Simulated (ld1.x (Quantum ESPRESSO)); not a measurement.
## Logarithmic derivatives: boron (B), PAW

```
Element                 : boron
Generator               : ld1.x (Quantum ESPRESSO) 7.5
Type                    : PAW
Functional              : LDA (PZ)
Relativity              : non-relativistic
Frozen core             : [He]
Valence charge          : 3
Reference configuration : 2s2 2p1
Partial waves           : 2s (bound): rcut 1.30, rcutus 1.40 bohr; 2s channel at 1.25 Ry: rcut 1.30, rcutus 1.40 bohr; 2p (bound): rcut 2.75, rcutus 3.65 bohr; 2p channel at 1.35 Ry: rcut 2.75, rcutus 3.65 bohr; 3d channel at -0.15 Ry: rcut 3.20, rcutus 3.60 bohr; 3d channel at 1.7 Ry: rcut 3.20, rcutus 3.60 bohr
Local potential         : all-electron potential smoothed inside 1.30 bohr (lloc = -2)
Core correction         : a·sin(br)/r model core inside 1.20 bohr
Augmentation charge     : BG, radius 1.45 bohr
```

The phase is arctan(r·u′/u) with u = r·R(r), unwrapped; energies in Ry, scanned from -3 to 5 Ry. A pole is an energy at which the radial function vanishes at the test radius. The pseudo phase is shifted by a multiple of π to meet the all-electron one at the reference energy, and phase errors are pseudo minus all-electron; the curves can meet again beyond the range given. Levels narrower than the energy grid can be missing from the lists of poles.

```json
{"channel": "s", "radius (bohr)": "3.94", "reference energy (Ry)": "-0.69", "poles, all-electron": "-0.61, 1.74", "poles, pseudo": "-0.61, 1.74", "unbroken range about the reference energy with phases within 0.05 rad": "the whole range", "phase error 1 Ry above the reference energy (rad)": "-0.000"}
{"channel": "p", "radius (bohr)": "3.94", "reference energy (Ry)": "-0.27", "poles, all-electron": "-0.15, 1.83", "poles, pseudo": "-0.15, 1.83", "unbroken range about the reference energy with phases within 0.05 rad": "below 2.9", "phase error 1 Ry above the reference energy (rad)": "-0.022"}
{"channel": "d", "radius (bohr)": "3.94", "reference energy (Ry)": "-0.15", "poles, all-electron": "1.31, 4.03", "poles, pseudo": "1.32, 4.88", "unbroken range about the reference energy with phases within 0.05 rad": "below 2.3", "phase error 1 Ry above the reference energy (rad)": "+0.004"}
```

Phases in the p channel:

```csv
E (Ry),all-electron,pseudo
-3.00,1.421,1.421
-2.52,1.407,1.406
-2.04,1.387,1.386
-1.56,1.357,1.356
-1.08,1.303,1.302
-0.60,1.133,1.131
-0.12,-1.615,-1.617
0.36,-2.053,-2.061
0.84,-3.864,-3.875
1.32,-4.554,-4.554
1.80,-4.705,-4.706
2.28,-4.802,-4.807
2.76,-4.943,-4.966
3.24,-5.678,-6.014
3.72,-7.512,-7.560
4.20,-7.729,-7.737
4.68,-7.805,-7.804
```

Timing: the run behind this took 0.75 s on one thread (processor not recorded).
